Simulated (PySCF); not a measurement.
Isomers of C4H11NOSi2.

All values: PBE0/pcSseg-1 (PySCF) at GFN2-xTB geometries, gas phase, one conformer each.

Problem. Rank by HOMO energy, lowest first.
A. `[CH2:1]=[CH:2][CH2:3][NH:4][SiH2:5][C:6](=[O:7])[SiH3:8]` with C1–C2–C3–N4 124°, C2–C3–N4–Si5 22°, C3–N4–Si5–C6 -179°, N4–Si5–C6–O7 -175°
B. `[CH3:1][NH:2][C:3](=[O:4])[SiH2:5]/[CH:6]=[CH:7]/[SiH3:8]` with C1–N2–C3–O4 0°, N2–C3–Si5–C6 -122°, C3–Si5–C6–C7 -21°
C. `[O:1]=[C:2]([CH2:3]/[CH:4]=[CH:5]\[SiH3:6])[NH:7][SiH3:8]` with O1–C2–C3–C4 -126°, C2–C3–C4–C5 -106°, O1–C2–N7–Si8 0°
D. `[O:1]=[CH:2][C@@:3]1([SiH3:4])[CH2:5][C@H:6]1[NH:7][SiH3:8]` with O1–C2–C3–Si4 7°, C5–C6–N7–Si8 167°

Solution. C (-7.47 eV), B (-6.92 eV), D (-6.76 eV), A (-6.30 eV).

Problem. Rank by the lowest Hirshfeld charge on any atom, lowest value first.
A. `[CH2:1]=[CH:2][CH2:3][NH:4][SiH2:5][C:6](=[O:7])[SiH3:8]` with C1–C2–C3–N4 124°, C2–C3–N4–Si5 22°, C3–N4–Si5–C6 -179°, N4–Si5–C6–O7 -175°
B. `[CH2:1]=[CH:2][CH2:3][C:4](=[O:5])[Si@@H:6]([NH2:7])[SiH3:8]` with C1–C2–C3–C4 -105°, C2–C3–C4–O5 -94°, C3–C4–Si6–N7 161°, C4–Si6–N7–H 13° and 159°
C. `[CH3:1][C:2](=[O:3])[NH:4][CH:5]1[SiH2:6][CH2:7][SiH2:8]1` with C1–C2–N4–C5 -178°, C2–N4–C5–Si6 23°, N4–C5–Si6–C7 145°, C5–Si6–C7–Si8 -18°, Si6–C7–Si8–C5 18°, N4–C5–Si8–C7 -135°
D. `[CH:1]#[C:2][SiH2:3][O:4][Si@@H:5]([CH3:6])[NH:7][CH3:8]` with C2–Si3–O4–Si5 52°, Si3–O4–Si5–C6 -37°, O4–Si5–N7–C8 50°

Solution. B (-0.322 e), D (-0.298 e), C (-0.269 e), A (-0.244 e).

Problem. Rank by LUMO energy, lowest first.
A. `[CH3:1][NH:2][C:3](=[O:4])[SiH2:5]/[CH:6]=[CH:7]/[SiH3:8]` with C1–N2–C3–O4 0°, N2–C3–Si5–C6 -122°, C3–Si5–C6–C7 -21°
B. `[CH2:1]=[CH:2][CH2:3][C:4](=[O:5])[Si@@H:6]([NH2:7])[SiH3:8]` with C1–C2–C3–C4 -105°, C2–C3–C4–O5 -94°, C3–C4–Si6–N7 161°, C4–Si6–N7–H 13° and 159°
C. `[CH3:1][C:2](=[O:3])[NH:4][CH:5]1[SiH2:6][CH2:7][SiH2:8]1` with C1–C2–N4–C5 -178°, C2–N4–C5–Si6 23°, N4–C5–Si6–C7 145°, C5–Si6–C7–Si8 -18°, Si6–C7–Si8–C5 18°, N4–C5–Si8–C7 -135°
D. `[CH2:1]=[CH:2][CH2:3][NH:4][SiH2:5][C:6](=[O:7])[SiH3:8]` with C1–C2–C3–N4 124°, C2–C3–N4–Si5 22°, C3–N4–Si5–C6 -179°, N4–Si5–C6–O7 -175°
E. `[H]/[N:1]=[CH:2]\[C@@H:3]([O:4][SiH3:5])[C@H:6]1[CH2:7][SiH2:8]1` with N1–C2–C3–O4 -5°, C2–C3–O4–Si5 -95°, C2–C3–C6–C7 84°
F. `[O:1]=[C:2]([CH2:3]/[CH:4]=[CH:5]\[SiH3:6])[NH:7][SiH3:8]` with O1–C2–C3–C4 -126°, C2–C3–C4–C5 -106°, O1–C2–N7–Si8 0°

Solution. D (-1.64 eV), B (-1.41 eV), F (-0.96 eV), A (-0.80 eV), E (-0.27 eV), C (0.25 eV).

All values together:

| SMILES | μ (D) | HOMO (eV) | LUMO (eV) | lowest IAO charge (e) | highest IAO charge (e) | lowest Hirshfeld charge (e) | highest Hirshfeld charge (e) |
| --- | --- | --- | --- | --- | --- | --- | --- |
| C#C[SiH2]O[Si@@H](C)NC | 1.38 | -6.71 | -0.27 | -0.882 (O) | +1.245 (Si) | -0.298 (O) | +0.444 (Si) |
| C=CCN[SiH2]C(=O)[SiH3] | 3.31 | -6.30 | -1.64 | -0.683 (N) | +0.827 (Si) | -0.244 (N) | +0.340 (Si) |
| CC(=O)NC1[SiH2]C[SiH2]1 | 3.66 | -7.00 | 0.25 | -0.848 (C) | +0.798 (Si) | -0.269 (C) | +0.320 (Si) |
| C=CCC(=O)[Si@@H](N)[SiH3] | 1.37 | -6.79 | -1.41 | -0.842 (N) | +0.697 (Si) | -0.322 (N) | +0.290 (Si) |
| [H]/N=C\[C@@H](O[SiH3])[C@H]1C[SiH2]1 | 2.77 | -6.82 | -0.27 | -0.640 (O) | +0.864 (Si) | -0.235 (N) | +0.378 (Si) |
| O=C(C/C=C\[SiH3])N[SiH3] | 2.90 | -7.47 | -0.96 | -0.606 (N) | +0.753 (Si) | -0.267 (O) | +0.352 (Si) |
| O=C[C@@]1([SiH3])C[C@H]1N[SiH3] | 2.99 | -6.76 | -0.86 | -0.652 (N) | +0.752 (Si) | -0.234 (N) | +0.357 (Si) |
| CNC(=O)[SiH2]/C=C/[SiH3] | 3.39 | -6.92 | -0.80 | -0.504 (O) | +0.701 (Si) | -0.275 (O) | +0.328 (Si) |

Conformers: `[CH:1]#[C:2][SiH2:3][O:4][Si@@H:5]([CH3:6])[NH:7][CH3:8]` with C2–Si3–O4–Si5 52°, Si3–O4–Si5–C6 -37°, O4–Si5–N7–C8 50°; `[CH2:1]=[CH:2][CH2:3][NH:4][SiH2:5][C:6](=[O:7])[SiH3:8]` with C1–C2–C3–N4 124°, C2–C3–N4–Si5 22°, C3–N4–Si5–C6 -179°, N4–Si5–C6–O7 -175°; `[CH3:1][C:2](=[O:3])[NH:4][CH:5]1[SiH2:6][CH2:7][SiH2:8]1` with C1–C2–N4–C5 -178°, C2–N4–C5–Si6 23°, N4–C5–Si6–C7 145°, C5–Si6–C7–Si8 -18°, Si6–C7–Si8–C5 18°, N4–C5–Si8–C7 -135°; `[CH2:1]=[CH:2][CH2:3][C:4](=[O:5])[Si@@H:6]([NH2:7])[SiH3:8]` with C1–C2–C3–C4 -105°, C2–C3–C4–O5 -94°, C3–C4–Si6–N7 161°, C4–Si6–N7–H 13° and 159°; `[H]/[N:1]=[CH:2]\[C@@H:3]([O:4][SiH3:5])[C@H:6]1[CH2:7][SiH2:8]1` with N1–C2–C3–O4 -5°, C2–C3–O4–Si5 -95°, C2–C3–C6–C7 84°; `[O:1]=[C:2]([CH2:3]/[CH:4]=[CH:5]\[SiH3:6])[NH:7][SiH3:8]` with O1–C2–C3–C4 -126°, C2–C3–C4–C5 -106°, O1–C2–N7–Si8 0°; `[O:1]=[CH:2][C@@:3]1([SiH3:4])[CH2:5][C@H:6]1[NH:7][SiH3:8]` with O1–C2–C3–Si4 7°, C5–C6–N7–Si8 167°; `[CH3:1][NH:2][C:3](=[O:4])[SiH2:5]/[CH:6]=[CH:7]/[SiH3:8]` with C1–N2–C3–O4 0°, N2–C3–Si5–C6 -122°, C3–Si5–C6–C7 -21°.

Time and hardware: 8 timed runs behind this (PBE0/pcSseg-1 NMR shielding; inputs of 19 atoms) took 33 to 90 s of wall time each (median 56 s), on one thread of various Arm Neoverse processors. The hosts were shared with other jobs, which can slow a run.
